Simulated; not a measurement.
The numbers below are computed, except where a source is named.
Species: Cm+. Configuration: [Rn] 5f7 7s2 (the NIST ground configuration). Code: a radial shooting solver on a logarithmic mesh with Libxc functionals. Model: scalar-relativistic Kohn-Sham, revPBE, spin-polarised, spherical densities, finite nucleus; open shells are filled with parallel spins first (spin-orbit coupling, left out, can overturn this in heavy ions); Fermi nuclear charge, rms radius 5.8153 fm.

Radial electron density D(r) = 4 pi r^2 rho(r):

r (bohr),D(r) (e/bohr),spin D(r)
0.001159,33.15,0.0000160
0.001596,48.13,0.0000224
0.00218,67.06,0.0000294
0.003003,90.13,0.0000352
0.004102,113.5,0.0000346
0.005649,132.8,0.0000182
0.007717,140.7,-0.0000287
0.01063,134.7,-0.000133
0.01464,123.8,-0.000342
0.01999,129.2,-0.000768
0.02754,161.9,-0.00179
0.03762,190.4,-0.00360
0.0518,174.3,-0.00121
0.07134,151.4,0.0423
0.09746,177.9,0.248
0.1342,169.6,0.825
0.1834,118.2,1.59
0.2525,133.6,1.54
0.3477,107.3,0.261
0.4751,52.77,0.517
0.6542,43.97,4.18
0.8938,29.16,6.86
1.231,16.05,5.37
1.682,8.525,2.36
2.316,3.004,0.586
3.189,1.127,0.0839
4.357,0.4468,-0.00954
6,0.07962,-0.00672
8.197,0.004753,-0.000720

D(r) has 4 maxima, at r = 0.00784, 0.0398, 0.112, 0.274 bohr, and minima at 0.0161, 0.0702, 0.195 bohr, inside which lie 1.82, 10.78, 30.14 electrons.

Cost: the run behind this needed 0.49 s of wall time on one thread (processor not recorded).
